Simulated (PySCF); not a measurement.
The PySCF input:
```python
from pyscf import gto, scf, dft

mol = gto.Mole()
mol.atom = '''
    C     1.231296   -0.256698   -0.096553
    C    -0.057991    0.173937    0.499408
    N    -1.201007    0.149662   -0.310170
    H     1.647232    0.488635   -0.788645
    H     1.968133   -0.422047    0.687336
    H     1.103384   -1.183652   -0.657212
    H    -0.055250    0.947582    1.249310
    H    -2.066681    0.263625    0.198966
    H    -1.229596   -0.645216   -0.935699
'''
mol.basis = 'sto-3g'
mol.charge = 0
mol.spin = 1
mol.verbose = 4
mol.build()

mf = dft.UKS(mol)
mf.xc = 'r2scan'
mf.grids.atom_grid = (99, 590)
mf.grids.prune = None
mf.kernel()
```

Task: Predict the Mulliken (on the basis functions themselves) charges in atom order from R2SCAN/STO-3G in PySCF.

Result: C1 -0.25, C2 -0.03, N3 -0.40, H4 0.08, H5 0.08, H6 0.07, H7 0.06, H8 0.20, H9 0.20

Task: What number of basis functions does R2SCAN/STO-3G give?

Result: 21

These values belong to the state on which the SCF converged, which isn't shown to be the lowest.

Task: Roughly what does it cost on one core?

Result: roughly 40 core-seconds.
